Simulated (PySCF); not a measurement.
Ground-state electric properties of a mixed set of molecules.

All values: B3LYP/def2-SVPD (PySCF) at GFN2-xTB geometries, gas phase, one conformer each. Core orbitals are frozen in the response; Δα² is half the sum of the squared differences of the principal polarisabilities.

(1) Rank by HOMO energy, lowest first.
A. `C1=CP2C=CC1C=C2`
B. `C/C=C/P1CC(F)C1`
C. `C=CC1=PC=CN=C1`

(2) Rank by HOMO–LUMO gap, highest first.
A. `F[C@H]1CCN([SiH3])C1`
B. `C#Cc1cn(C)cp1`
C. `C=Cc1cnccp1`
D. `C1=CP2C=CC1C=C2`
E. `C/C=C/P1CC(F)C1`

(3) Rank by dipole moment, highest first.
A. `[CH2:1]=[CH:2][c:3]1[cH:4][n:5][cH:6][cH:7][p:8]1` with C1–C2–C3–C4 180°
B. `[F:1][C@H:2]1[CH2:3][CH2:4][N:5]([SiH3:6])[CH2:7]1` with F1–C2–C3–C4 121°, C2–C3–C4–N5 -27°, C3–C4–N5–Si6 -99°, C4–N5–C7–C2 -40°
C. `n1(C)cc(C#C)pc1`
D. `[CH3:1]/[CH:2]=[CH:3]/[P:4]1[CH2:5][CH:6]([F:7])[CH2:8]1` with C2–C3–P4–C5 133°, C3–P4–C5–C6 -80°, P4–C5–C6–F7 -142°, C5–C6–C8–P4 21°, C3–P4–C8–C6 77°

Results:

(1) C (-6.80 eV), A (-6.41 eV), B (-6.26 eV).

(2) A (6.51 eV), E (5.78 eV), B (5.56 eV), D (5.42 eV), C (4.27 eV).

(3) C (4.33 D), D (2.11 D), B (1.80 D), A (1.11 D).

All values together:

```json
{"SMILES": "C/C=C/P1CC(F)C1", "formula": "C6H10FP", "μ (D)": "2.11", "HOMO (eV)": "-6.26", "LUMO (eV)": "-0.48", "α (Å³)": "14.60", "Δα (Å³)": "5.74", "electrons": "70", "α per electron (Å³)": "0.209"}
{"SMILES": "C1=CP2C=CC1C=C2", "formula": "C7H7P", "μ (D)": "1.94", "HOMO (eV)": "-6.41", "LUMO (eV)": "-0.99", "α (Å³)": "13.64", "Δα (Å³)": "3.07", "electrons": "64", "α per electron (Å³)": "0.213"}
{"SMILES": "C#Cc1cn(C)cp1", "formula": "C6H6NP", "μ (D)": "4.33", "HOMO (eV)": "-6.26", "LUMO (eV)": "-0.70", "α (Å³)": "15.53", "Δα (Å³)": "10.85", "electrons": "64", "α per electron (Å³)": "0.243"}
{"SMILES": "F[C@H]1CCN([SiH3])C1", "formula": "C4H10FNSi", "μ (D)": "1.80", "HOMO (eV)": "-6.40", "LUMO (eV)": "0.11", "α (Å³)": "11.84", "Δα (Å³)": "1.99", "electrons": "64", "α per electron (Å³)": "0.185"}
{"SMILES": "C=Cc1cnccp1", "formula": "C6H6NP", "μ (D)": "1.11", "HOMO (eV)": "-6.80", "LUMO (eV)": "-2.53", "α (Å³)": "15.40", "Δα (Å³)": "11.36", "electrons": "64", "α per electron (Å³)": "0.241"}
```

Conformers: `[CH3:1]/[CH:2]=[CH:3]/[P:4]1[CH2:5][CH:6]([F:7])[CH2:8]1` with C2–C3–P4–C5 133°, C3–P4–C5–C6 -80°, P4–C5–C6–F7 -142°, C5–C6–C8–P4 21°, C3–P4–C8–C6 77°; `[F:1][C@H:2]1[CH2:3][CH2:4][N:5]([SiH3:6])[CH2:7]1` with F1–C2–C3–C4 121°, C2–C3–C4–N5 -27°, C3–C4–N5–Si6 -99°, C4–N5–C7–C2 -40°; `[CH2:1]=[CH:2][c:3]1[cH:4][n:5][cH:6][cH:7][p:8]1` with C1–C2–C3–C4 180°.

Timing: 5 timed runs behind this (TDDFT B3LYP/def2-SVPD; inputs of 14 to 18 atoms) took 28 s to 2.3 min of wall time each (median 37 s), on one thread of Arm Neoverse V2 (where recorded). Some hosts were shared, so the times are rough.
